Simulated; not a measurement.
The meitnerium ion Mt14+, configuration [Hg] 5f14 6p1 (not the ground configuration).

All-electron calculation, scalar-relativistic Kohn-Sham, LDA (Slater exchange, Perdew-Wang correlation), spin-polarised, spherical densities, finite nucleus; open shells are filled with parallel spins first (spin-orbit coupling, left out, can overturn this in heavy ions); Fermi nuclear charge, rms radius 6.02 fm (estimated from 0.836 A^(1/3) + 0.57 fm). Program: a radial shooting solver on a logarithmic mesh with Libxc functionals.

Energy parts (eV):
part                       energy
total                 -1183974.30
kinetic                1531037.77
electron-nucleus      -3100621.76
Hartree                 402432.27
exchange-correlation    -16822.58

Orbitals (lengths in bohr, moments of r in powers of bohr; <r^-3> diverges for s and p1/2; r(90%) holds 90 % of the orbital's charge):
\begin{tabular}{lrrrrrr}
orbital & occ. & eigenvalue (eV) & <1/r> & r(90%) & <r^-3> & <r^4> \\ \hline
1s up & 1 & -178590.3 & 174.3 & 0.0196 & - & 7.420e-08 \\
1s down & 1 & -178590.1 & 174.3 & 0.0196 & - & 7.420e-08 \\
2s up & 1 & -36063.19 & 41.18 & 0.0685 & - & 9.206e-06 \\
2s down & 1 & -36063.12 & 41.18 & 0.0685 & - & 9.206e-06 \\
2p up & 3 & -27694.54 & 30.22 & 0.0709 & 101700 & 0.00001058 \\
2p down & 3 & -27694.45 & 30.22 & 0.0709 & 101700 & 0.00001058 \\
3s up & 1 & -9762.636 & 14.79 & 0.167 & - & 0.0003263 \\
3s down & 1 & -9762.575 & 14.79 & 0.167 & - & 0.0003263 \\
3p up & 3 & -7520.179 & 11.81 & 0.182 & 26460 & 0.0004643 \\
3p down & 3 & -7520.115 & 11.81 & 0.182 & 26460 & 0.0004643 \\
3d up & 5 & -6074.601 & 10.68 & 0.173 & 2420 & 0.0003714 \\
3d down & 5 & -6074.541 & 10.68 & 0.173 & 2420 & 0.0003714 \\
4s up & 1 & -2911.190 & 6.478 & 0.345 & - & 0.006130 \\
4s down & 1 & -2911.102 & 6.478 & 0.345 & - & 0.006130 \\
4p up & 3 & -2184.330 & 5.345 & 0.387 & 7586 & 0.009652 \\
4p down & 3 & -2184.236 & 5.345 & 0.386 & 7586 & 0.009652 \\
4d up & 5 & -1634.028 & 4.793 & 0.408 & 651.9 & 0.01173 \\
4d down & 5 & -1633.931 & 4.793 & 0.408 & 651.9 & 0.01173 \\
4f up & 7 & -1110.890 & 4.441 & 0.402 & 152.8 & 0.01088 \\
4f down & 7 & -1110.797 & 4.442 & 0.402 & 152.8 & 0.01088 \\
5s up & 1 & -907.2778 & 3.065 & 0.672 & - & 0.09020 \\
5s down & 1 & -907.1084 & 3.065 & 0.672 & - & 0.09018 \\
5p up & 3 & -665.9345 & 2.533 & 0.777 & 2138 & 0.1608 \\
5p down & 3 & -665.7502 & 2.534 & 0.777 & 2139 & 0.1606 \\
5d up & 5 & -467.3447 & 2.162 & 0.893 & 161.2 & 0.2754 \\
5d down & 5 & -467.0812 & 2.164 & 0.892 & 161.4 & 0.2744 \\
5f up & 7 & -283.1652 & 1.749 & 1.10 & 27.48 & 0.6158 \\
5f down & 7 & -282.6794 & 1.752 & 1.10 & 27.61 & 0.6098 \\
6s up & 1 & -339.4545 & 1.434 & 1.32 & - & 1.362 \\
6s down & 1 & -338.4578 & 1.437 & 1.32 & - & 1.355 \\
6p up & 1 & -267.8536 & 1.187 & 1.55 & 530.1 & 2.576 \\
6p down & 0 & -266.5955 & 1.188 & 1.55 & 532.1 & 2.573 \\
\end{tabular}

The highest occupied level is 6p up at -267.85 eV. The density falls to 0.001 e/bohr^3 at r = 2.13 bohr.

The calculation behind this took 0.34 s of wall time on one thread (processor not recorded).
